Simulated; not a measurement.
Reactions of CH4F2OSSi (`CO[Si](F)(F)S`).

Gas-phase electronic energies from the program, PBE0-D4/def2-TZVP geometries. CBS: MP2 limit from def2 TZ/QZ plus the TZ coupled-cluster correction, frozen cores. This one scheme is used for every species. Functionals use def2-TZVPP. Elements past krypton have def2 core potentials. For Ge, Sn outer-core shells are correlated without core-valence functions, which leaves a few kJ/mol of doubt a bond. Scalar relativity is left out up to krypton. One conformer a species, not always the lowest. Close contacts that the SMILES don't draw, and that count in the energies: S···B 2.15 Å in `CBCS`.

```json
{"reaction": "`CO[Si](F)(F)S` + `CBCS` → `F[Si](F)(S)S` + `CBCOC`", "CCSD(T)/CBS(def2) (kcal/mol)": "24.1"}
{"reaction": "`CO[Si](F)(F)S` + `CO[SiH](F)C#N` → `F[SiH](F)S` + `CO[Si](F)(C#N)OC`", "CCSD(T)/CBS(def2) (kcal/mol)": "?"}
{"reaction": "`CO[Si](F)(F)S` + `CN[SiH](Cl)OC` → `CN[Si](F)(F)OC` + `CO[SiH](S)Cl`", "CCSD(T)/CBS(def2) (kcal/mol)": "-1.5"}
{"reaction": "`CO[Si](F)(F)S` + `CSC` → `CO[Si](F)(F)SC` + CH₃SH", "CCSD(T)/CBS(def2) (kcal/mol)": "1.9"}
{"reaction": "`CO[Si](F)(F)S` + `C=C(O)F` → `CO[Si](F)(F)F` + `C=C(O)S`", "CCSD(T)/CBS(def2) (kcal/mol)": "-27.2"}
{"reaction": "`CO[Si](F)(F)S` + `[NH2][SnH2][F]` → `F[Si](F)(F)S` + `C[O][SnH2][NH2]`", "CCSD(T)/CBS(def2) (kcal/mol)": "?"}
{"reaction": "`CO[Si](F)(F)S` + `C[NH][Ge]([Cl])([NH]C)[NH]C` → `F[Si](F)(S)Cl` + `C[NH][Ge]([NH]C)([NH]C)[O]C`", "CCSD(T)/CBS(def2) (kcal/mol)": "14.0"}
{"reaction": "`CO[Si](F)(F)S` + `B[SiH](C)Cl` → `CO[SiH](F)S` + `B[Si](C)(F)Cl`", "CCSD(T)/CBS(def2) (kcal/mol)": "1.9"}
```

**Question.** Fill in the missing values. (Estimate.)

**Answer.** The calculation gave: `CO[Si](F)(F)S` + `CO[SiH](F)C#N` → `F[SiH](F)S` + `CO[Si](F)(C#N)OC`: -0.7 kcal/mol; `CO[Si](F)(F)S` + `[NH2][SnH2][F]` → `F[Si](F)(F)S` + `C[O][SnH2][NH2]`: +2.4 kcal/mol.

Largest T1 diagnostic: 0.013, for `[NH2][SnH2][F]`.

Wall times of runs on species here (6 to 24 atoms): PBE0-D4/def2-TZVPP single point (25 runs), 0.35 to 24 s each on 2 to 6 threads, plus one NVIDIA H100 GPU for 6 of the runs; PBE0-D4/def2-TZVP vibrational analysis (16 runs), 7.5 s to 4.9 min each on 2 to 4 threads, plus one NVIDIA H100 GPU for one of the runs. They ran on various AMD EPYC, Arm Neoverse and Intel Xeon processors (where recorded). Some hosts and some GPUs were shared, so the times are rough. The program was a development build.
